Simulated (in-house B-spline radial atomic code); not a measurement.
What moves the levels of Fr ([Rn] 7s1)? Level of theory: Dirac-Hartree-Fock, average of configuration, Fermi nucleus of rms radius 5.6951 fm; calculated with a radial B-spline atomic code at the basis-set limit.

Baseline run (computed): total energy -24307.9487 hartree, 1s1/2 at -3742.433 hartree, 7s1/2 at -3.6112 eV with <r> = 5.922 bohr.

Scaling the speed of light c (a factor of 100 is close to the non-relativistic limit):

```csv
c/c0,ΔE (hartree),7s1/2 level (eV),7s1/2 <r> (bohr)
0.9,-582.65,-3.783,5.681
0.98,-96.632,-3.63793,5.883
1.02,88.968,-3.58723,5.958
1.2,652.7,-3.44716,6.184
100,1832.9,-3.20841,6.63
```

Changing the nucleus:

```tsv
nucleus	ΔE (eV)
Gaussian nucleus of rms radius 5.6951 fm	-2.53
uniform spherical nucleus of rms radius 5.6951 fm	0.539
Gaussian nucleus of rms radius 0.01 fm	-281
Fermi nucleus of rms radius 5.5812 fm	-8.54
Fermi nucleus of rms radius 5.809 fm	8.63
```

A larger nucleus binds the electrons less, roughly as the density at the nucleus times the change of the nuclear <r²>. At equal rms radius the shape enters only through higher moments. A radius of 0.01 fm is nearly a point.

The nuclear charge is raised by 0.1. What does the Hellmann-Feynman theorem predict for the energy, and what is found?

dE/dZ ≈ -Σ<1/r>, which is -713.061 at the start and -714.439 at the end; their mean times 0.1 is -71.375 hartree, and the two runs differ by -71.366 hartree.

Time and hardware: 12 timed runs behind this took 1.2 to 2.8 s of wall time each (median 1.6 s), on one thread (processor not recorded).
